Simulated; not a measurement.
Calculated with an electronic-structure code (gas phase, PBE0-D4/def2-TZVP geometries, no zero-point term in ΔE). CCSD(T)/CBS adds triple-zeta CCSD(T) − MP2 to the extrapolated MP2 energy (def2 sets, frozen cores). DFT in def2-TZVPP. B3LYP here is the variant with VWN-RPA as its local correlation; programs differ in this. One conformer a species, not always the lowest.

Consider the isomerisation: `C#C[SiH](OC)OC` → `C=C[Si](O)(O)C=C`.

| level | ΔE (kcal/mol) |
| --- | --- |
| B3LYP-D4 | -38.5 |
| r2SCAN | -40.0 |

(1) What does CCSD(T)/CBS give? (Estimate.)

Largest T1 diagnostic among the species: 0.012.

Results:

(1) The program gave: -39.7 kcal/mol. The listed levels differ from it by 1.2, -0.3 kcal/mol.

In def2-TZVPP, CCSD(T) changes the Hartree–Fock value by −4.8 kcal/mol (the triples alone add −0.6 kcal/mol) and MP2 changes it by −3.8 kcal/mol. The D4 term adds −1.3 kcal/mol with B3LYP and −0.6 kcal/mol with PBE0; it sums over pairs of atoms, weighted by their polarisabilities, and B3LYP, whose exchange is more repulsive, gets the larger term.

CCSD(T)/CBS has its own doubt, a few kJ/mol and more with outer-core shells, so smaller differences from it don't rank the levels.

Wall times of runs on species here (15 atoms): PBE0-D4/def2-TZVPP single point (2 runs), 2 to 3.6 s each; PBE0-D4/def2-TZVP relaxation (2 runs), 25 to 76 s each. They ran on one NVIDIA H100 GPU, with 2 threads of AMD EPYC 7R13. The hosts and some GPUs were shared, and the program was a development build.
